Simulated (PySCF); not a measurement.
PySCF input (PW6B95/def2-TZVPD):

```python
from pyscf import gto, scf, dft

mol = gto.M(
    atom='''
    Ge   -0.00000000   -0.00000000   -1.16137475
    Br    0.00000000    0.00000000    1.06182835
    ''',
    basis='def2-tzvpd',
    charge=1,
    spin=0,
    verbose=4,
)

mf = dft.RKS(mol, xc='pw6b95').density_fit(auxbasis='def2-universal-jkfit')
mf.grids.level = 3
mf.conv_tol = 1e-9
mf.max_cycle = 100
mf.max_memory = 1500
mf.kernel()
if not mf.converged:
    mf = mf.newton()
    mf.kernel(mf.make_rdm1())
mf.analyze()
```

Output:

```
PySCF version 2.14.0

[INPUT] verbose = 4
[INPUT] num. atoms = 2
[INPUT] num. electrons = 66
[INPUT] charge = 1
[INPUT] spin (= nelec alpha-beta = 2S) = 0
[INPUT] symmetry False subgroup None
[INPUT] Mole.unit = angstrom
[INPUT] Symbol           X                Y                Z      unit          X                Y                Z       unit  Magmom
[INPUT]  1 Ge     0.000000000000   0.000000000000  -1.161374750000 AA    0.000000000000   0.000000000000  -2.194680205485 Bohr   0.0
[INPUT]  2 Br     0.000000000000   0.000000000000   1.061828350000 AA    0.000000000000   0.000000000000   2.006564772799 Bohr   0.0

nuclear repulsion = 266.587643850623
number of shells = 37
number of NR pGTOs = 218
number of NR cGTOs = 111
basis = def2-tzvpd
ecp = {}

******** <class 'pyscf.df.df_jk.DFRKS'> ********
method = DFRKS
initial guess = minao
damping factor = 0
level_shift factor = 0
DIIS = <class 'pyscf.scf.diis.CDIIS'>
diis_start_cycle = 1
diis_space = 8
diis_damp = 0
SCF conv_tol = 1e-09
SCF conv_tol_grad = None
SCF max_cycles = 100
direct_scf = False
XC library pyscf.dft.libxc version 7.1.2
    S. Lehtola, C. Steigemann, M. J. T. Oliveira, and M. A. L. Marques,  SoftwareX 7, 1–5 (2018)
XC functionals = pw6b95
    Y. Zhao and D. G. Truhlar,  J. Phys. Chem. A 109, 5656 (2005)
radial grids:
    Treutler-Ahlrichs [JCP 102, 346 (1995); DOI:10.1063/1.469408] (M4) radial grids

becke partition: Becke, JCP 88, 2547 (1988); DOI:10.1063/1.454033
pruning grids: <function nwchem_prune>
grids dens level: 3
symmetrized grids: False
atomic radii adjust function: <function treutler_atomic_radii_adjust>
small_rho_cutoff = 0
Set gradient conv threshold to 3.16228e-05
Initial guess from minao.
tot grids = 41064
******** <class 'pyscf.df.df.DF'> ********
auxbasis = def2-universal-jkfit
init E= -4651.7185661133
  HOMO = -0.307420041719874  LUMO = -0.106782068586033  gap/eV = 5.45964
cycle= 1 E= -4652.94425279881  delta_E= -1.23  |g|= 0.711  |ddm|= 1.43
  HOMO = -0.552451835923478  LUMO = -0.407414611399203  gap/eV = 3.94666
cycle= 2 E= -4652.68134679627  delta_E= 0.263  |g|= 1.24  |ddm|= 1.62
  HOMO = -0.587982371500686  LUMO = -0.347548000084799  gap/eV = 6.54255
cycle= 3 E= -4653.00822965177  delta_E= -0.327  |g|= 0.301  |ddm|= 1.22
  HOMO = -0.565026361476434  LUMO = -0.34911304261738  gap/eV = 5.87530
cycle= 4 E= -4653.02777059072  delta_E= -0.0195  |g|= 0.04  |ddm|= 0.305
  HOMO = -0.564477319821338  LUMO = -0.3421495015135  gap/eV = 6.04985
cycle= 5 E= -4653.02817515215  delta_E= -0.000405  |g|= 0.00952  |ddm|= 0.0466
  HOMO = -0.566230656007391  LUMO = -0.34230425975907  gap/eV = 6.09335
cycle= 6 E= -4653.02819950698  delta_E= -2.44e-05  |g|= 0.00197  |ddm|= 0.0148
  HOMO = -0.566243591320897  LUMO = -0.342230301922256  gap/eV = 6.09571
cycle= 7 E= -4653.02820156772  delta_E= -2.06e-06  |g|= 0.000828  |ddm|= 0.00793
  HOMO = -0.566123503833216  LUMO = -0.342269148447391  gap/eV = 6.09139
cycle= 8 E= -4653.02820190542  delta_E= -3.38e-07  |g|= 0.000317  |ddm|= 0.00331
  HOMO = -0.566133247765594  LUMO = -0.342246759229975  gap/eV = 6.09226
cycle= 9 E= -4653.02820193929  delta_E= -3.39e-08  |g|= 2.14e-05  |ddm|= 0.000517
  HOMO = -0.56613225402955  LUMO = -0.342248447663318  gap/eV = 6.09219
cycle= 10 E= -4653.02820193955  delta_E= -2.59e-10  |g|= 1.86e-06  |ddm|= 0.000158
  HOMO = -0.566132493264999  LUMO = -0.342248379668083  gap/eV = 6.09220
Extra cycle  E= -4653.02820193954  delta_E= 6.37e-12  |g|= 1.45e-06  |ddm|= 6.77e-06
converged SCF energy = -4653.02820193954
**** SCF Summaries ****
Total Energy =                       -4653.028201939544488
Nuclear Repulsion Energy =             266.587643850622555
One-electron Energy =                -6992.040054680512185
Two-electron Energy =                 2072.424208890345199
Two-electron Coulomb Energy =         2244.705199537796943
DFT Exchange-Correlation Energy =     -172.280990647451716
HOMO-LUMO gap [eV] =                     6.092197038831213
**** MO energy ****
MO #1   energy= -484.011259887175  occ= 2
MO #2   energy= -399.88567397125   occ= 2
MO #3   energy= -63.0318968310541  occ= 2
MO #4   energy= -56.8031672460977  occ= 2
MO #5   energy= -56.8022691528717  occ= 2
MO #6   energy= -56.8022691528716  occ= 2
MO #7   energy= -50.3520193356673  occ= 2
MO #8   energy= -44.8327250918181  occ= 2
MO #9   energy= -44.832725091818   occ= 2
MO #10  energy= -44.8302637697185  occ= 2
MO #11  energy= -9.05751283969553  occ= 2
MO #12  energy= -6.86189222059965  occ= 2
MO #13  energy= -6.85858281897274  occ= 2
MO #14  energy= -6.85858281897274  occ= 2
MO #15  energy= -6.63335726106143  occ= 2
MO #16  energy= -4.78819915702685  occ= 2
MO #17  energy= -4.78819915702682  occ= 2
MO #18  energy= -4.78076858416138  occ= 2
MO #19  energy= -2.9444126429448   occ= 2
MO #20  energy= -2.94312342372815  occ= 2
MO #21  energy= -2.94312342372812  occ= 2
MO #22  energy= -2.94035130340599  occ= 2
MO #23  energy= -2.9403470493018   occ= 2
MO #24  energy= -1.58001553795035  occ= 2
MO #25  energy= -1.58001471932249  occ= 2
MO #26  energy= -1.5740064394656   occ= 2
MO #27  energy= -1.57400643946559  occ= 2
MO #28  energy= -1.57357826875888  occ= 2
MO #29  energy= -1.04658382655523  occ= 2
MO #30  energy= -0.759072752643632 occ= 2
MO #31  energy= -0.569013534832749 occ= 2
MO #32  energy= -0.56613249326501  occ= 2
MO #33  energy= -0.566132493264999 occ= 2
MO #34  energy= -0.342248379668083 occ= 0
MO #35  energy= -0.34224837966808  occ= 0
MO #36  energy= -0.220551669665356 occ= 0
MO #37  energy= -0.147780370387482 occ= 0
MO #38  energy= -0.0961374790077699 occ= 0
MO #39  energy= -0.0961041740299359 occ= 0
MO #40  energy= -0.0901123767914866 occ= 0
MO #41  energy= -0.0901123767914838 occ= 0
MO #42  energy= -0.0827392967111687 occ= 0
MO #43  energy= -0.0674926560396196 occ= 0
MO #44  energy= -0.0599126333324569 occ= 0
MO #45  energy= -0.0599126333324494 occ= 0
MO #46  energy= 0.00291252696865734 occ= 0
MO #47  energy= 0.00292418453800659 occ= 0
MO #48  energy= 0.00428881577380525 occ= 0
MO #49  energy= 0.00433558274744587 occ= 0
MO #50  energy= 0.00433558274745054 occ= 0
MO #51  energy= 0.060167539394623  occ= 0
MO #52  energy= 0.122418379973117  occ= 0
MO #53  energy= 0.122514028772592  occ= 0
MO #54  energy= 0.13306224304699   occ= 0
MO #55  energy= 0.133062243047004  occ= 0
MO #56  energy= 0.150435795015705  occ= 0
MO #57  energy= 0.180593416092155  occ= 0
MO #58  energy= 0.180593416092178  occ= 0
MO #59  energy= 0.229887568470591  occ= 0
MO #60  energy= 0.255851452004668  occ= 0
MO #61  energy= 0.255851452004755  occ= 0
MO #62  energy= 0.274615961448228  occ= 0
MO #63  energy= 0.281202255525073  occ= 0
MO #64  energy= 0.281232517583194  occ= 0
MO #65  energy= 0.321757848708353  occ= 0
MO #66  energy= 0.32175784870838   occ= 0
MO #67  energy= 0.375151013562937  occ= 0
MO #68  energy= 0.404928360862589  occ= 0
MO #69  energy= 0.747020523942891  occ= 0
MO #70  energy= 0.747020523942904  occ= 0
MO #71  energy= 0.758198699896844  occ= 0
MO #72  energy= 0.758212555457483  occ= 0
MO #73  energy= 0.769521150234793  occ= 0
MO #74  energy= 0.769521150234796  occ= 0
MO #75  energy= 0.782972489335703  occ= 0
MO #76  energy= 0.782998008279083  occ= 0
MO #77  energy= 0.783499474044214  occ= 0
MO #78  energy= 0.867726030143992  occ= 0
MO #79  energy= 0.918749947848302  occ= 0
MO #80  energy= 0.918749947848306  occ= 0
MO #81  energy= 1.05103069131601   occ= 0
MO #82  energy= 1.28042227040051   occ= 0
MO #83  energy= 1.28042227040053   occ= 0
MO #84  energy= 1.28586477611903   occ= 0
MO #85  energy= 1.28587022836131   occ= 0
MO #86  energy= 1.29181162398459   occ= 0
MO #87  energy= 1.29181162398459   occ= 0
MO #88  energy= 1.35692883052711   occ= 0
MO #89  energy= 1.35692916322556   occ= 0
MO #90  energy= 1.43659041335689   occ= 0
MO #91  energy= 1.4743008400904    occ= 0
MO #92  energy= 1.47430084009049   occ= 0
MO #93  energy= 1.52927778746074   occ= 0
MO #94  energy= 1.63306871645037   occ= 0
MO #95  energy= 1.63306871645039   occ= 0
MO #96  energy= 1.85009922603458   occ= 0
MO #97  energy= 2.43764183214283   occ= 0
MO #98  energy= 2.43764318385867   occ= 0
MO #99  energy= 2.50133499312539   occ= 0
MO #100 energy= 2.50133499312544   occ= 0
MO #101 energy= 2.52975353701313   occ= 0
MO #102 energy= 3.50816181882296   occ= 0
MO #103 energy= 3.50816181882304   occ= 0
MO #104 energy= 3.81095175529809   occ= 0
MO #105 energy= 3.89955260452398   occ= 0
MO #106 energy= 3.89956769203738   occ= 0
MO #107 energy= 3.90265230509035   occ= 0
MO #108 energy= 3.90265230509037   occ= 0
MO #109 energy= 4.18174024863519   occ= 0
MO #110 energy= 5.04738239686161   occ= 0
MO #111 energy= 7.34166133822755   occ= 0
 ** Mulliken pop on meta-lowdin orthogonal AOs  **
 ** Mulliken pop  **
pop of  0 Ge 1s           1.99998
pop of  0 Ge 2s           1.99972
pop of  0 Ge 3s           1.99899
pop of  0 Ge 4s           1.90292
pop of  0 Ge 5s           0.00767
pop of  0 Ge 6s           0.00085
pop of  0 Ge 7s           0.00053
pop of  0 Ge 2px          1.99996
pop of  0 Ge 2py          1.99996
pop of  0 Ge 2pz          1.99996
pop of  0 Ge 3px          1.99981
pop of  0 Ge 3py          1.99981
pop of  0 Ge 3pz          1.99984
pop of  0 Ge 4px          0.23357
pop of  0 Ge 4py          0.23357
pop of  0 Ge 4pz          0.67440
pop of  0 Ge 5px          0.00240
pop of  0 Ge 5py          0.00240
pop of  0 Ge 5pz          0.01361
pop of  0 Ge 6px          0.00020
pop of  0 Ge 6py          0.00020
pop of  0 Ge 6pz          0.00043
pop of  0 Ge 3dxy         1.99986
pop of  0 Ge 3dyz         1.99979
pop of  0 Ge 3dz^2        1.99966
pop of  0 Ge 3dxz         1.99979
pop of  0 Ge 3dx2-y2      1.99986
pop of  0 Ge 4dxy         0.00009
pop of  0 Ge 4dyz         0.00436
pop of  0 Ge 4dz^2        0.00501
pop of  0 Ge 4dxz         0.00436
pop of  0 Ge 4dx2-y2      0.00009
pop of  0 Ge 5dxy         0.00003
pop of  0 Ge 5dyz         0.00290
pop of  0 Ge 5dz^2        0.00353
pop of  0 Ge 5dxz         0.00290
pop of  0 Ge 5dx2-y2      0.00003
pop of  0 Ge 6dxy         0.00001
pop of  0 Ge 6dyz         0.00001
pop of  0 Ge 6dz^2        0.00010
pop of  0 Ge 6dxz         0.00001
pop of  0 Ge 6dx2-y2      0.00001
pop of  0 Ge 7dxy         0.00001
pop of  0 Ge 7dyz         0.00033
pop of  0 Ge 7dz^2        0.00012
pop of  0 Ge 7dxz         0.00033
pop of  0 Ge 7dx2-y2      0.00001
pop of  0 Ge 4f-3         0.00000
pop of  0 Ge 4f-2         0.00000
pop of  0 Ge 4f-1         0.00105
pop of  0 Ge 4f+0         0.00111
pop of  0 Ge 4f+1         0.00105
pop of  0 Ge 4f+2         0.00000
pop of  0 Ge 4f+3         0.00000
pop of  1 Br 1s           1.99997
pop of  1 Br 2s           1.99932
pop of  1 Br 3s           1.99864
pop of  1 Br 4s           1.91130
pop of  1 Br 5s           0.00192
pop of  1 Br 6s           0.00185
pop of  1 Br 7s           0.00067
pop of  1 Br 2px          1.99999
pop of  1 Br 2py          1.99999
pop of  1 Br 2pz          1.99999
pop of  1 Br 3px          1.99979
pop of  1 Br 3py          1.99979
pop of  1 Br 3pz          1.99975
pop of  1 Br 4px          1.74421
pop of  1 Br 4py          1.74421
pop of  1 Br 4pz          1.45659
pop of  1 Br 5px          0.00269
pop of  1 Br 5py          0.00269
pop of  1 Br 5pz          0.00768
pop of  1 Br 6px          0.00061
pop of  1 Br 6py          0.00061
pop of  1 Br 6pz          0.00055
pop of  1 Br 7px          0.00018
pop of  1 Br 7py          0.00018
pop of  1 Br 7pz          0.00033
pop of  1 Br 3dxy         1.99997
pop of  1 Br 3dyz         1.99996
pop of  1 Br 3dz^2        1.99995
pop of  1 Br 3dxz         1.99996
pop of  1 Br 3dx2-y2      1.99997
pop of  1 Br 4dxy         0.00002
pop of  1 Br 4dyz         0.00690
pop of  1 Br 4dz^2        0.01115
pop of  1 Br 4dxz         0.00690
pop of  1 Br 4dx2-y2      0.00002
pop of  1 Br 5dxy         0.00000
pop of  1 Br 5dyz         0.00046
pop of  1 Br 5dz^2        0.00092
pop of  1 Br 5dxz         0.00046
pop of  1 Br 5dx2-y2      0.00000
pop of  1 Br 6dxy         0.00000
pop of  1 Br 6dyz         0.00008
pop of  1 Br 6dz^2        0.00004
pop of  1 Br 6dxz         0.00008
pop of  1 Br 6dx2-y2      0.00000
pop of  1 Br 7dxy         0.00000
pop of  1 Br 7dyz         0.00018
pop of  1 Br 7dz^2        0.00002
pop of  1 Br 7dxz         0.00018
pop of  1 Br 7dx2-y2      0.00000
pop of  1 Br 4f-3         0.00000
pop of  1 Br 4f-2         0.00000
pop of  1 Br 4f-1         0.00057
pop of  1 Br 4f+0         0.00096
pop of  1 Br 4f+1         0.00057
pop of  1 Br 4f+2         0.00000
pop of  1 Br 4f+3         0.00000
 ** Mulliken atomic charges  **
charge of    0Ge =      0.90279
charge of    1Br =      0.09721

WARN: System has nonzero charge 1; the dipole moment is origin-dependent.
Location of origin: [0. 0. 0.]

Dipole moment(X, Y, Z, Debye): -0.00000, -0.00000, -3.49129
```
